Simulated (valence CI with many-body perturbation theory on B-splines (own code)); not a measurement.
## Fl⁸²⁺: what the settings do

Computed by valence CI with perturbative core correlation (CI+MBPT): four valence electrons over a frozen Dirac-Fock core [Ar] 3d10, radial functions for each j: 6 s, 6 p, 5 d, 3 f, 1 g, with the one-electron correlation potential Σ1, the two-electron term Σ2, the three-electron term Σ3, Breit, model QED; selected CI, second order for the rest, scaled by the run's own slope (own B-spline code, finite nucleus).

No measured spectrum was set against this ion. As an estimate, large intervals hold to a few tenths of a per cent, small ones and those within an open d or f shell to about a per cent. The start configuration was taken from a lighter ion of the sequence.

The reference run has the lowest level (4s^2 4p1/2^2) J=0 and an ionisation energy of 8081.72 eV. Its largest variational space holds 9997 state functions.

Levels are named by their leading jj configuration (3d3/2^4 stands for four electrons in 3d with j = 3/2), which in mixed levels can hold well under half, so a name can repeat and another be missing.

Changed runs:
A. factor on the speed of light 1 → 10; QED terms on → off; scale of Σ1 1 → 0.8
B. logarithmic knot step 0.27 → 0.33
C. highest l in the core sums 6 → 3
D. Davidson tolerance 2e-05 → 0.03 (bad on purpose)

Excitation energies of the reference run in cm⁻¹, and shifts in cm⁻¹:

```tsv
Level	Reference	A	B	C	D
(4s^2 4p1/2 4p3/2) J=1	8515800	-8491514	-5.0	+1651	0
(4s^2 4p1/2 4p3/2) J=2	8571350	-8520844	-5.1	+1848	0
(4s 4p1/2^2 4p3/2) J=2	10252700		+16	+1242	0
(4s 4p1/2^2 4p3/2) J=1	10452000		+14	+1221	0
(4s^2 4p1/2 4d3/2) J=2	10957300		-7.0	+849	0
(4s^2 4p1/2 4d3/2) J=1	11248900		-6.2	+758	+0.2
(4s^2 4p1/2 4d5/2) J=2	12608900		-7.9	+1735	+0.1
(4s^2 4p1/2 4d5/2) J=3	12630600		-8.1	+1835	0
(4s 4p1/2^2 4d3/2) J=1	12713400		+14	+402	0
(4s 4p1/2^2 4d3/2) J=2	12777500		+13	+647	0
(4s 4p1/2^2 4d5/2) J=3	14327600		+12	+1512	0
(4s 4p1/2^2 4d5/2) J=2	14446800		+12	+1739	+0.1
Ionisation energy (eV)	8081.72	-1302.51	-0.0022	+0.80	0
```

A blank means that the level has no clear partner in that run.

Run times: 5 timed runs behind this took 22 to 29 s of wall time each (median 28 s), on one thread of Arm Neoverse V1. The hosts were shared with other jobs.
